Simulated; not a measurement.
Polarisabilities and homonuclear dispersion coefficients (atomic units). All-electron calculation, non-relativistic Kohn-Sham, LDA (Slater exchange, Perdew-Wang correlation), spin-unpolarised, spherical densities, point nucleus. Program: a radial shooting solver on a logarithmic mesh with Libxc functionals. Response by self-consistent Sternheimer equations with the Hartree and adiabatic LDA kernel. For heavy and open-shell atoms this level of theory can miss by tens of per cent. "Uncoupled" leaves out the induced potential. Quadrupole and octupole values are given only where no p, d or f shell is open. The Sternheimer factor gamma scales a distant field gradient at the nucleus by 1 - gamma.

species      configuration  alpha1 (bohr^3)  alpha1, uncoupled  alpha2 (bohr^5)  alpha3 (bohr^7)     C6      C8  Sternheimer gamma  recommended alpha1
Ga2+         [Ar] 3d10 4s1            9.123              13.05            25.88            157.8  27.97   490.6              -8.08                   -
Sg       [Rn] 5f14 6d4 7s2            110.3              234.5                -                -   1594       -                  -            40 +/- 4
Ir3+         [Xe] 4f14 5d6            6.242              9.411                -                -  35.43       -                  -                   -
Li                [He] 2s1            146.2              185.2             2097            64030   1186  108100              0.828  164.113 +/- 0.0005
Md2+             [Rn] 5f13            8.223              17.08                -                -  63.24       -                  -                   -
Lr+          [Rn] 5f14 7s2            92.57              179.5                -                -   1119       -                  -                   -
Rf2+         [Rn] 5f14 7s2            55.29              107.3            206.7             6317  541.0   16690               -108                   -
I+       [Kr] 4d10 5s2 5p4            21.01              35.50                -                -  183.1       -                  -                   -

Recommended values: Schwerdtfeger and Nagle, table of static dipole polarisabilities (2023 update), measured or computed.

Beside tabulated values, note that relativity, absent from the non-relativistic runs, is large for the heavy elements, and spin-unpolarised runs miss the spin-polarisation part of the exchange energy of open shells.

Timing: 8 timed runs behind this took 0.11 to 1.5 s of wall time each (median 1.1 s), on one thread (processor not recorded).
